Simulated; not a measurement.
**Question.** Name a neutral molecule of C, N, O, Si and H with HOMO–LUMO gap (PBE0/def2-TZVPP) between 7.25 and 7.55 eV and HOMO–LUMO gap (B3LYP/def2-TZVPP) between 6.75 and 7.05 eV (PBE0-D4/def2-TZVP geometry).

**Answer.** `N[Si]1(O)CO1` (7.53 eV, 6.96 eV); `N=C(O)[SiH3]` (7.47 eV, 7.01 eV); `[SiH3]C1=NCO1` (7.26 eV, 6.78 eV); `C=NCO[SiH3]` (7.37 eV, 6.86 eV); `C[SiH2]C(=N)O` (7.40 eV, 6.95 eV); `C/C(O)=N\[SiH3]` (7.46 eV, 6.99 eV). Other molecules can fit too; these were computed, each in one conformer that needn't be the lowest.

B3LYP here is the variant with VWN-RPA as its local correlation; programs differ in this.

Wall times of runs on species here: PBE0-D4/def2-TZVP vibrational analysis (3 runs), 68 s to 2.5 min each. They ran on 2 to 4 threads of various Arm Neoverse and Intel Xeon processors. Shared hosts; development build.
